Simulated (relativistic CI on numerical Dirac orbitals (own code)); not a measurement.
# Am24+: what numerical and physical settings do to a radial Dirac CI calculation

Reference input:

```
atom Am  Z=95  charge=24  electrons=71
nucleus A=243  rms_radius_fm=5.9048
hamiltonian dirac-coulomb  breit=on  qed=on  c_scale=1
orbitals kli  potential=per-configuration
slater_scale 1
correlation none
mixing on
grid step=0.0125 r_max=10.4
scf mixing=0.4 start=green max_iterations=150 tolerance=2e-08 node_fill=0.05
configurations
  [Xe] 4f14 5d3
  [Xe] 4f14 5d2 5f
  [Kr] 4d10 4f14 5s2 5p5 5d4
  [Xe] 4f14 5d 5f2
  [Xe] 4f14 5d2 6s
end
```

Computed lowest total energy -30195.91444 Ha, first excitation 89768.6 cm⁻¹, 60 SCF steps. Runs with settings changed; * marks those that are bad on purpose:

| Changed | Outcome | Lowest level | ΔE (Ha) | First excitation (cm⁻¹) | SCF steps | Message |
| --- | --- | --- | --- | --- | --- | --- |
| SCF mixing 0.2 | converged | 5p⁶5d³ ⁴F3/2 | -5.82e-11 | 89768.6 | 65 |  |
| grid step 0.04 | converged | 5p⁶5d³ ⁴F3/2 | 0.000911 | 89768.0 | 60 |  |
| Slater scale 0.5 | converged | 5p⁶5d³ ²D3/2 | 0.0424 | 97772.0 | 60 |  |
| iteration limit 1 * | not converged |  |  |  | 1 | SCF of 1s2 2s2 2p6 3s2 3p6 3d10 4s2 4p6 4d10 4f14 5s2 5p6 5d3 did not converge |
| charge 23 * | refused |  |  |  | 0 | configuration [Xe] 4f14 5d3 has 71 electrons, the ion has 72 |
